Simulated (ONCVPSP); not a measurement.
Plane-wave convergence, ONCV potential for erbium

* Element: erbium (Er)
* Generator: ONCVPSP 4.0.1
* Type: optimised norm-conserving Vanderbilt (ONCV)
* Functional: PBE
* Relativity: scalar-relativistic
* Frozen core: [Kr] 4d10 4f11
* Valence charge: 11
* Reference configuration: 5s2 5p6 5d1 6s1 6p1
* Partial waves: 5s+6s: rc 1.95 bohr, ncon 4, nbas 7, qcut 4.8 1/bohr, 2 projectors; 5p+6p: rc 2.70 bohr, ncon 4, nbas 7, qcut 3.9 1/bohr, 2 projectors; 5d: rc 1.95 bohr, ncon 4, nbas 9, qcut 9.1 1/bohr, local
* Local potential: the d channel
* Core correction: Teter function, fcfact 2.75, rcfact 1.55

Problem. For each optimised wave give the share of its norm inside rc, the residual kinetic energy above qcut (Ha) and the cutoffs (Ha) for errors of 10, 1, 0.1 and 0.01 mHa per electron.

Solution.

| wave | norm inside rc | residual KE | 10 mHa | 1 mHa | 0.1 mHa | 0.01 mHa |
| --- | --- | --- | --- | --- | --- | --- |
| 5s | 0.943 | 4.9e-04 | 6.8 | 10.5 | 28.3 | 35.7 |
| 6s | 0.056 | 3.5e-04 | 3.1 | 9.9 | 18.9 | 39.0 |
| 5p | 0.977 | 4.2e-04 | 5.5 | 7.1 | 15.4 | 20.7 |
| 6p | 0.059 | 7.7e-05 | 4.0 | 6.0 | 7.4 | 11.5 |
| 5d | 0.326 | 7.0e-10 | 7.0 | 9.7 | 14.0 | 23.8 |

The occupied waves need 11 Ha and 28 Ha for 1 and 0.1 mHa.

The ONCVPSP run behind this took 4.1 s on one thread (processor not recorded).
